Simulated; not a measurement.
Trial structure: SbF4 (intended: SMILES [F][Sb]([F])([F])[F]), positions of Sb1 and F5 exchanged.

```xyz
5

Sb    -1.4573    -1.7777    -0.2724
F      1.8824     0.1035    -0.5998
F      0.1567     1.2946     1.5256
F     -0.7143     0.7352    -0.9745
F      0.1325    -0.3556     0.3212
```
Charge 0, spin multiplicity 2.

Q: Where does a relaxation with PBE0/def2-TZVP with def2 ECPs, unrestricted take it?

A: After 28 energy evaluations the energy has fallen by 9.76 eV and it ends as a complex of F3Sb + F (closest contact F3···F5 2.1 Å), SMILES [F].[F][Sb]([F])[F]. Against the start: Newly counted as bonds: Sb1–F2 (3.85 → 1.89 Å), Sb1–F4 (2.71 → 1.88 Å). The end point (C1): minimum of the loosely bound pieces.

Final geometry:
```xyz
5

Sb    -0.3037    -0.6855    -0.2593
F      1.1174    -1.1523    -1.4107
F     -0.9087     0.7310     1.9721
F     -0.7769     0.8508    -1.2371
F      0.8719     0.2559     0.9352
```

Another start of this set ends 1.58 eV lower at this level (the intended structure, SMILES [F][Sb]([F])([F])[F]; C2v). At the end point <S²> = 0.75. Spin–orbit coupling is left out, which matters for heavy atoms. Which piece holds the spin is not read from the run. Distances between the pieces and their soft modes are only loosely converged. Bonds are judged by distance (1.2 times the sum of covalent radii, 1.32 for bridging hydrogen, 1.5 where pieces are held stiffly; atoms across a flat four-ring of two O, N, S or halogen bridges, and doubly bridged s-block atoms, are not joined).
